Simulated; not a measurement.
The einsteinium ion Es54+, 45 electrons, occupied as [Kr] 4d9.

Method: Dirac Kohn-Sham, PBE, spin-unpolarised, spherical densities, finite nucleus; open shells fill j = l - 1/2 first; Fermi nuclear charge, rms radius 5.85 fm (estimated from 0.836 A^(1/3) + 0.57 fm); computed with a radial shooting solver on a logarithmic mesh with Libxc functionals.

Energy parts (hartree):
part                       energy
total                 -31858.0737
kinetic                41269.3147
electron-nucleus      -79196.2694
Hartree                 6501.7822
exchange-correlation    -432.9013

Orbitals (lengths in bohr, moments of r in powers of bohr):
orbital,occ.,eigenvalue (hartree),<1/r>
1s1/2,2,-5195.613,140.5
2s1/2,2,-1081.273,36.19
2p1/2,2,-1050.160,36.24
2p3/2,4,-846.2119,24.83
3s1/2,2,-353.4663,13.16
3p1/2,2,-339.2243,13.08
3p3/2,4,-290.4310,10.06
3d3/2,4,-268.3596,9.934
3d5/2,6,-258.8748,9.378
4s1/2,2,-157.6986,6.068
4p1/2,2,-151.2064,5.986
4p3/2,4,-135.5688,4.946
4d3/2,4,-125.6254,4.817
4d5/2,5,-122.5908,4.621

The highest occupied level is 4d5/2 at -3335.9 eV. The electron density at the nucleus is 1.119e+07 e/bohr^3. The density falls to 0.001 e/bohr^3 at r = 0.82 bohr. For comparison, the ionisation energy in NIST's Atomic Spectra Database is 3370 eV (theoretical). In exact Kohn-Sham theory the highest level is minus the ionisation energy, but local and semilocal functionals leave it too shallow, through self-interaction and a potential that decays too fast; potentials with the right tail come closer. Summed over all electrons, <r^2> = 1.909 bohr^2, which gives a Langevin (diamagnetic) susceptibility term of -1.51 x 10^-6 cm^3/mol.

Beside tabulated values, note that spin-unpolarised runs miss the spin-polarisation part of the exchange energy of open shells.

Timing: the run behind this needed 0.11 s of wall time on one thread (processor not recorded).
